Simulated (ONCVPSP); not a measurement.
Cutoff test, Au, ONCV

* Element: gold (Au)
* Generator: ONCVPSP 4.0.1
* Type: optimised norm-conserving Vanderbilt (ONCV)
* Functional: PBEsol
* Relativity: scalar-relativistic
* Frozen core: [Kr] 4d10 4f14
* Valence charge: 19
* Reference configuration: 5s2 5p6 5d10 6s0.75 6p0.25
* Partial waves: 5s+6s: rc 1.45 bohr, ncon 5, nbas 10, qcut 8.7 1/bohr, 2 projectors; 5p+6p: rc 1.70 bohr, ncon 4, nbas 8, qcut 9.3 1/bohr, 2 projectors; 5d: rc 2.25 bohr, ncon 4, nbas 8, qcut 5.5 1/bohr, 3 projectors, debl 1 Ha
* Local potential: polynomial inside 1.45 bohr (lpopt 1, dvloc0 0 Ha)
* Core correction: polynomial model core, fcfact 0.7

Problem. For each optimised wave give the share of its norm inside rc, the residual kinetic energy above qcut (Ha) and the cutoffs (Ha) for errors of 10, 1, 0.1 and 0.01 mHa per electron.

Solution.

```json
{"wave": "5s", "norm inside rc": "0.946", "residual KE": "3.2e-05", "10 mHa": "25.1", "1 mHa": "30.7", "0.1 mHa": "35.3", "0.01 mHa": "90.4"}
{"wave": "6s", "norm inside rc": "0.055", "residual KE": "1.3e-05", "10 mHa": "20.6", "1 mHa": "28.1", "0.1 mHa": "33.6", "0.01 mHa": "39.5"}
{"wave": "5p", "norm inside rc": "0.940", "residual KE": "3.6e-08", "10 mHa": "11.7", "1 mHa": "20.2", "0.1 mHa": "28.9", "0.01 mHa": "34.1"}
{"wave": "6p", "norm inside rc": "0.018", "residual KE": "1.6e-08", "10 mHa": "7.5", "1 mHa": "11.1", "0.1 mHa": "22.9", "0.01 mHa": "31.0"}
{"wave": "5d", "norm inside rc": "0.841", "residual KE": "3.1e-04", "10 mHa": "11.4", "1 mHa": "13.9", "0.1 mHa": "27.5", "0.01 mHa": "47.1"}
{"wave": "d projector 2", "norm inside rc": "0.169", "residual KE": "4.1e-04", "10 mHa": "11.4", "1 mHa": "14.1", "0.1 mHa": "20.6", "0.01 mHa": "45.8"}
{"wave": "d projector 3", "norm inside rc": "0.171", "residual KE": "1.1e-03", "10 mHa": "12.4", "1 mHa": "15.2", "0.1 mHa": "22.4", "0.01 mHa": "42.3"}
```

The occupied waves need 31 Ha and 35 Ha for 1 and 0.1 mHa. 1 of 4 tests not solved or not reliable.

Run time: the ONCVPSP run behind this took 5.1 s on one thread (processor not recorded).
